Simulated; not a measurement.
Reactions of C2H6FNSi, SMILES `CN1C[SiH]1F`.

Gas-phase electronic energies from the program, PBE0-D4/def2-TZVP geometries. CCSD(T)/CBS adds triple-zeta CCSD(T) − MP2 to the extrapolated MP2 energy (def2 sets, frozen cores). This one scheme is used for every species. DFT in def2-TZVPP. Triplets are unrestricted, without spin–orbit coupling. One conformer a species, not always the lowest.

| reaction | ωB97X-V (kJ/mol) | HF/CBS(def2) (kJ/mol) | PBE-D4 (kJ/mol) | CCSD(T)/CBS(def2) (kJ/mol) |
| --- | --- | --- | --- | --- |
| `CN1C[SiH]1F` → `C=C(F)N[SiH3]` | 88 | 67 | 86 | 94 |
| `CN1C[SiH]1F` → `[CH2]` (triplet) + `F[SiH]1CN1` | 425 | 270 | 423 | 412 |
| `CN1C[SiH]1F` + `c1cnoc1` → `Cc1ccon1` + `F[SiH]1CN1` | -42 | -42 | -39 | -43 |
| `CN1C[SiH]1F` → `C/C(F)=N/[SiH3]` | 45 | 24 | 43 | 53 |
| `CN1C[SiH]1F` + `O[SiH2]N[SiH2]F` → `CN([SiH2]O)[SiH2]F` + `F[SiH]1CN1` | 19 | 28 | 20 | 18 |
| `CN1C[SiH]1F` → `C[Si]1(F)CN1` | -74 | -69 | -73 | -78 |
| `CN1C[SiH]1F` → `C[C@@H]1N[Si@@H]1F` | -30 | -26 | -30 | -34 |

Largest T1 diagnostic: 0.016, for `c1cnoc1`.

Wall-clock times of runs on species here: PBE0-D4/def2-TZVP vibrational analysis (10 runs), 1.9 s to 2.9 min each. They ran on 2 to 4 threads of various AMD EPYC, Arm Neoverse and Intel Xeon processors (where recorded), plus one NVIDIA H100 GPU for one of the runs. Some shared hosts and GPUs; development build.
